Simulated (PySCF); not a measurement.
Isomers of C5H14OSi3, mass 174.035 u with the commonest isotopes. Method: PBE0/pcSseg-1 in PySCF (dipole) on a GFN2-xTB geometry, gas phase. One conformer each, none proved a minimum here; rigid rotors.

Problem. Order these by rotational constant B, smallest first.
A. `[CH3:1][C@@H:2]1[CH2:3][SiH2:4][C@H:5]2[SiH2:6][O:7][SiH2:8][C@@H:9]12` with C1–C2–C3–Si4 -161°, C2–C3–Si4–C5 15°, C3–Si4–C5–Si6 -109°, Si4–C5–Si6–O7 143°
B. `[OH:1][CH2:2][CH2:3][C:4]1=[C:5]([CH2:6][SiH3:7])[SiH2:8][SiH2:9]1` with H–O1–C2–C3 -50°, O1–C2–C3–C4 63°, C2–C3–C4–C5 -99°, C4–C5–C6–Si7 -90°
C. `[CH3:1][C:2](=[O:3])[Si@@H:4]1[CH2:5][C@@H:6]([CH2:7][SiH3:8])[SiH2:9]1` with C1–C2–Si4–C5 30°, C5–C6–C7–Si8 -64°, C2–Si4–C5–C6 -103°, Si4–C5–C6–C7 -137°, C5–C6–Si9–Si4 10°, C2–Si4–Si9–C6 104°
D. `[CH3:1][C@@H:2]1[SiH2:3][CH2:4][C@H:5]2[SiH2:6][O:7][SiH2:8][C@@H:9]12` with C1–C2–Si3–C4 -138°, C2–Si3–C4–C5 -9°, Si3–C4–C5–Si6 -90°, C4–C5–Si6–O7 153°
E. `[CH3:1][O:2][CH2:3][C:4]1=[CH:5][SiH2:6][C:7]1([SiH3:8])[SiH3:9]` with C1–O2–C3–C4 168°, O2–C3–C4–C5 130°

Solution. C (460.8 MHz), E (759.4 MHz), B (795.5 MHz), D (924.7 MHz), A (982.7 MHz).

Problem. Order these by radius of gyration √(Σ m r²/M), smallest first.
A. `[OH:1][CH2:2][CH2:3][C:4]1=[C:5]([CH2:6][SiH3:7])[SiH2:8][SiH2:9]1` with H–O1–C2–C3 -50°, O1–C2–C3–C4 63°, C2–C3–C4–C5 -99°, C4–C5–C6–Si7 -90°
B. `[CH3:1][C@@H:2]1[SiH2:3][CH2:4][C@H:5]2[SiH2:6][O:7][SiH2:8][C@@H:9]12` with C1–C2–Si3–C4 -138°, C2–Si3–C4–C5 -9°, Si3–C4–C5–Si6 -90°, C4–C5–Si6–O7 153°
C. `[CH3:1][O:2][CH2:3][C:4]1=[CH:5][SiH2:6][C:7]1([SiH3:8])[SiH3:9]` with C1–O2–C3–C4 168°, O2–C3–C4–C5 130°
D. `[CH3:1][C:2](=[O:3])[Si@@H:4]1[CH2:5][C@@H:6]([CH2:7][SiH3:8])[SiH2:9]1` with C1–C2–Si4–C5 30°, C5–C6–C7–Si8 -64°, C2–Si4–C5–C6 -103°, Si4–C5–C6–C7 -137°, C5–C6–Si9–Si4 10°, C2–Si4–Si9–C6 104°

Solution. B (2.182 Å), C (2.261 Å), A (2.450 Å), D (2.724 Å).

Problem. Order these by out-of-plane moment Σ m c² = (Ia + Ib − Ic)/2, largest first.
A. `[CH3:1][C@@H:2]1[CH2:3][SiH2:4][C@H:5]2[SiH2:6][O:7][SiH2:8][C@@H:9]12` with C1–C2–C3–Si4 -161°, C2–C3–Si4–C5 15°, C3–Si4–C5–Si6 -109°, Si4–C5–Si6–O7 143°
B. `[CH3:1][O:2][CH2:3][C:4]1=[CH:5][SiH2:6][C:7]1([SiH3:8])[SiH3:9]` with C1–O2–C3–C4 168°, O2–C3–C4–C5 130°
C. `[CH3:1][C@@H:2]1[SiH2:3][CH2:4][C@H:5]2[SiH2:6][O:7][SiH2:8][C@@H:9]12` with C1–C2–Si3–C4 -138°, C2–Si3–C4–C5 -9°, Si3–C4–C5–Si6 -90°, C4–C5–Si6–O7 153°
D. `[OH:1][CH2:2][CH2:3][C:4]1=[C:5]([CH2:6][SiH3:7])[SiH2:8][SiH2:9]1` with H–O1–C2–C3 -50°, O1–C2–C3–C4 63°, C2–C3–C4–C5 -99°, C4–C5–C6–Si7 -90°
E. `[CH3:1][C:2](=[O:3])[Si@@H:4]1[CH2:5][C@@H:6]([CH2:7][SiH3:8])[SiH2:9]1` with C1–C2–Si4–C5 30°, C5–C6–C7–Si8 -64°, C2–Si4–C5–C6 -103°, Si4–C5–C6–C7 -137°, C5–C6–Si9–Si4 10°, C2–Si4–Si9–C6 104°

Solution. B (168.04 u·Å²), D (100.82 u·Å²), E (80.14 u·Å²), C (63.67 u·Å²), A (49.54 u·Å²).

```json
{"SMILES": "CC(=O)[Si@@H]1C[C@@H](C[SiH3])[SiH2]1", "point group": "C1", "Ia (u·Å²)": "274.69", "Ib (u·Å²)": "1096.66", "Ic (u·Å²)": "1211.06", "κ": "-0.94", "μa (D)": "2.29", "μb (D)": "0.18", "μc (D)": "1.03"}
{"SMILES": "C[C@@H]1[SiH2]C[C@H]2[SiH2]O[SiH2][C@@H]12", "point group": "C1", "Ia (u·Å²)": "345.51", "Ib (u·Å²)": "546.54", "Ic (u·Å²)": "764.72", "κ": "-0.34", "μa (D)": "1.35", "μb (D)": "0.04", "μc (D)": "0.97"}
{"SMILES": "COCC1=C[SiH2]C1([SiH3])[SiH3]", "point group": "C1", "Ia (u·Å²)": "392.47", "Ib (u·Å²)": "665.47", "Ic (u·Å²)": "721.85", "κ": "-0.80", "μa (D)": "1.41", "μb (D)": "1.25", "μc (D)": "1.27"}
{"SMILES": "C[C@@H]1C[SiH2][C@H]2[SiH2]O[SiH2][C@H]21", "point group": "C1", "Ia (u·Å²)": "378.49", "Ib (u·Å²)": "514.27", "Ic (u·Å²)": "793.67", "κ": "-0.01", "μa (D)": "1.62", "μb (D)": "0.48", "μc (D)": "0.66"}
{"SMILES": "OCCC1=C(C[SiH3])[SiH2][SiH2]1", "point group": "C1", "Ia (u·Å²)": "510.28", "Ib (u·Å²)": "635.29", "Ic (u·Å²)": "943.93", "κ": "0.14", "μa (D)": "0.48", "μb (D)": "0.75", "μc (D)": "0.74"}
```

Run times: 5 timed runs behind this (PBE0/pcSseg-1 NMR shielding; inputs of 23 atoms) needed 67 s to 3.4 min of wall time each (median 1.8 min), on one thread of various Arm Neoverse and Intel Xeon processors. The hosts were shared, so the times are rough.
